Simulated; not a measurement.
Species: neutral neodymium. Configuration: [Xe] 4f4 6s1 5f1 (not the ground configuration). Calculated with a radial shooting solver on a logarithmic mesh with Libxc functionals: Dirac Kohn-Sham, AM05, spin-unpolarised, spherical densities, finite nucleus; open shells fill j = l - 1/2 first; Fermi nuclear charge, rms radius 4.9123 fm.

X-ray form factor f0, the Fourier transform of the density (f0(0) = 60):

| sin(theta)/lambda (1/angstrom) | f0 (electrons) |
|---|---|
| 0.05 | 57.887 |
| 0.1 | 55.324 |
| 0.15 | 52.063 |
| 0.2 | 48.640 |
| 0.25 | 45.288 |
| 0.3 | 42.160 |
| 0.4 | 36.814 |
| 0.5 | 32.529 |
| 0.6 | 28.959 |
| 0.8 | 23.353 |
| 1 | 19.535 |
| 1.25 | 16.496 |
| 1.5 | 14.286 |
| 2 | 10.467 |

Timing: the run behind this took 0.34 s of wall time on one thread (processor not recorded).
